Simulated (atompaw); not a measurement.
Before and after: PAW (atompaw) potential for protactinium (Pa)

atompaw 4.2.0.5 input, output lines left out:

```
Pa 91
GGA-PBESOL scalarrelativistic loggrid 2001 logderivrange -5 5 251
7 7 6 5 0 0
7 1 0
6 2 1
5 3 2
0 0 0
c
c
c
c
c
v
v
c
c
c
c
v
v
c
c
c
v
c
v
3
3.00 2.70 2.90 1.70
n
n
y
0.25
n
y
5.15
n
custom polynom2 7 10 vanderbiltortho besselshape
bessel
2.80
2.10
2.70
3.00
3.00
3.00
3.00
3.00
```

Change: wave 5f (bound): rc 3.00 bohr becomes 5f (bound): rc 1.94 bohr.

Cutoffs: the cutoffs (Ry, on a coarse ladder) from which the occupation-weighted sum of valence levels, in a spherical-Bessel basis at the reference potential, stays within 10 and 1 mRy of its value at 400 Ry; they do not see the model core or the augmentation charge, which bear on the density cutoff.

Problem. What does the change do?

Solution. The potential gets harder (30 Ry and 60 Ry → 35 Ry and 110 Ry); neither file shows a bound ghost.

```csv
quantity,base,changed
"cutoff, loose",30 Ry,35 Ry
"cutoff, tight",60 Ry,110 Ry
loose cutoff by channel (10 mRy a level),"s 8 Ry, p 15 Ry, d 10 Ry, f 15 Ry","s 8 Ry, p 15 Ry, d 10 Ry, f 25 Ry"
bound ghosts,none,none
s: phases at 3.01 bohr within 0.05 rad from the reference energy up to (Ry; the scan ends near 5),4.0,4.0
p: phases at 3.01 bohr within 0.05 rad from the reference energy up to (Ry; the scan ends near 5),0.8,0.8
d: phases at 3.01 bohr within 0.05 rad from the reference energy up to (Ry; the scan ends near 5),3.2,3.2
f: phases at 3.01 bohr within 0.05 rad from the reference energy up to (Ry; the scan ends near 5),-0.1,-0.1
lowest overlap eigenvalue by channel,"s 0.44, p 0.69, d 0.90, f 1.00","s 0.44, p 0.69, d 0.90, f 1.00"
```

 The cutoffs see the waves, projectors and local potential, not the compensation charge or the core.

Cost: two timed runs behind this took 7.4 s of wall time each, on one thread (processor not recorded).
